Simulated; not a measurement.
Isolated molecules relaxed with PBE0-D4/def2-TZVP; ΔE leaves out vibrations. CCSD(T)/CBS adds triple-zeta CCSD(T) − MP2 to the extrapolated MP2 energy (def2 sets, frozen cores). Each species was taken in one conformer, which may not be the lowest.

Consider the redistribution: `OB(Cl)O[SiH3]` + `CB(N)[SiH2][SiH3]` → `CB(N)B(O)Cl` + `[SiH3]O[SiH2][SiH3]`.

| species | MP2/def2-QZVPP energy (Eh) |
| --- | --- |
| `OB(Cl)O[SiH3]` | -926.46133 |
| `CB(N)[SiH2][SiH3]` | -701.62466 |
| `CB(N)B(O)Cl` | -680.91054 |
| `[SiH3]O[SiH2][SiH3]` | -947.16237 |

(1) Work out ΔE.

Largest T1 diagnostic among the species: 0.013.

Answers

(1) ΔE = (-680.91054) + (-947.16237) − (-926.46133) − (-701.62466) = 0.01308 Eh = +0.36 eV. CCSD(T)/CBS gives +0.36 eV.

In def2-TZVPP, CCSD(T) changes the Hartree–Fock value by +0.06 eV (the triples alone add +0.01 eV) and MP2 changes it by +0.05 eV.

Wall-clock times of runs on species here: CCSD(T)/def2-TZVPP single point (4 runs), 49 s to 5.2 min each. They ran on 4 threads of AMD EPYC 9R45 or Intel Xeon Platinum 8375C (where recorded). Some shared hosts; development build.
